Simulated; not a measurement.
Reactions of Cl₃H₃Si₂ (`Cl[SiH2][SiH](Cl)Cl`).

Calculated with an electronic-structure code (gas phase, PBE0-D4/def2-TZVP geometries, no zero-point term in ΔE). CCSD(T)/CBS adds triple-zeta CCSD(T) − MP2 to the extrapolated MP2 energy (def2 sets, frozen cores). This one scheme is used for every species. Functionals use def2-TZVPP. def2 core potentials past Kr. For Se, Sn outer-core shells are correlated without core-valence functions, which leaves a few kJ/mol of doubt a bond. Scalar relativity is left out up to krypton. One conformer a species, not always the lowest.

| reaction | CCSD(T)/CBS(def2) (kcal/mol) |
| --- | --- |
| `Cl[SiH2][SiH](Cl)Cl` + `O[SiH2]O` → `O[SiH2]O[SiH](Cl)Cl` + `[SiH3]Cl` | ? |
| `Cl[SiH2][SiH](Cl)Cl` + `FC(F)(F)[O][SnH3]` → `FC(F)(F)O[SiH](Cl)Cl` + `Cl[SiH2][SnH3]` | -18.6 |
| `Cl[SiH2][SiH](Cl)Cl` + `CC(=O)O` → `CC(=O)O[SiH2]Cl` + `Cl[SiH2]Cl` | -22.5 |
| `Cl[SiH2][SiH](Cl)Cl` + `B[SeH]` → `B[Se][SiH2]Cl` + `Cl[SiH2]Cl` | -15.1 |

(1) Fill in the missing values. (Best estimate.)

Largest T1 diagnostic: 0.015, for `CC(=O)O`.

Answers

(1) Computed: `Cl[SiH2][SiH](Cl)Cl` + `O[SiH2]O` → `O[SiH2]O[SiH](Cl)Cl` + `[SiH3]Cl`: -31.8 kcal/mol.

Wall-clock times of runs on species here: PBE0-D4/def2-TZVP vibrational analysis (9 runs), 13 s to 3.6 min each. They ran on 2 to 4 threads of various Arm Neoverse and Intel Xeon processors (where recorded). Some shared hosts; development build.
